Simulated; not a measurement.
Reactions of C$_{2}$H$_{6}$BFO (`OCCBF`).

Program: an electronic-structure code. Geometries: PBE0-D4/def2-TZVP. ΔE: electronic, gas phase. CCSD(T)/CBS adds triple-zeta CCSD(T) − MP2 to the extrapolated MP2 energy (def2 sets, frozen cores). This one scheme is used for every species, atoms too. DFT in def2-TZVPP. Open shells (•) are unrestricted, without spin–orbit coupling. Spin–orbit coupling would lower the free atoms: a little for B, C, F, O. Elements past krypton have def2 core potentials. Bonds to As, Ge, Sn are less sure, by a few kJ/mol each and by 10 to 20 or more in all where they break to atoms, as the def2 sets lack core-valence functions. Scalar relativity is left out up to krypton. One conformer a species, not always the lowest.

| reaction | CCSD(T)/CBS(def2) (eV) |
| --- | --- |
| `OCCBF` + `COC=O` → `COC(=O)CCO` + `BF` | 0.12 |
| `OCCBF` + `[AsH3]` → `FB[AsH2]` + `CCO` | ? |
| `OCCBF` + `[F][GeH2][CH2]Cl` → `F[BH][GeH2][F]` + `OCCCCl` | 0.48 |
| `OCCBF` + `N=C=O` → `O=C=NBF` + `CCO` | ? |
| `OCCBF` + `OCCO` → `OCCOCCO` + `BF` | 0.86 |
| `OCCBF` + H₂ → `CBF` + CH₃OH | -0.55 |
| `OCCBF` → B• + 2 C• + F• + 6 H• + O• | ? |
| `OCCBF` → `[CH2]` (triplet) + `OCBF` | 4.69 |
| `OCCBF` + `N[CH2][SnH3]` → `FBN[CH2][SnH3]` + `CCO` | -1.39 |
| `OCCBF` + `CC#N` → `N#CCCO` + `CBF` | 0.00 |

Problem. Fill in the missing values. (An estimate is asked.)

Solution. Computed: `OCCBF` + `[AsH3]` → `FB[AsH2]` + `CCO`: -0.03 eV; `OCCBF` + `N=C=O` → `O=C=NBF` + `CCO`: -1.09 eV; `OCCBF` → B• + 2 C• + F• + 6 H• + O•: +45.20 eV.

Largest T1 diagnostic: 0.018, for `N=C=O`.

Wall-clock times of runs on species here (2 to 17 atoms): PBE0-D4/def2-TZVPP single point (23 runs), 0.05 to 13 s each on 2 to 4 threads, plus one NVIDIA H100 GPU for 2 of the runs; PBE0-D4/def2-TZVP vibrational analysis (16 runs), 0.15 s to 3.5 min each on 2 to 4 threads. They ran on various AMD EPYC, Arm Neoverse and Intel Xeon processors (where recorded). Some hosts and some GPUs were shared, so the times are rough. The program was a development build.
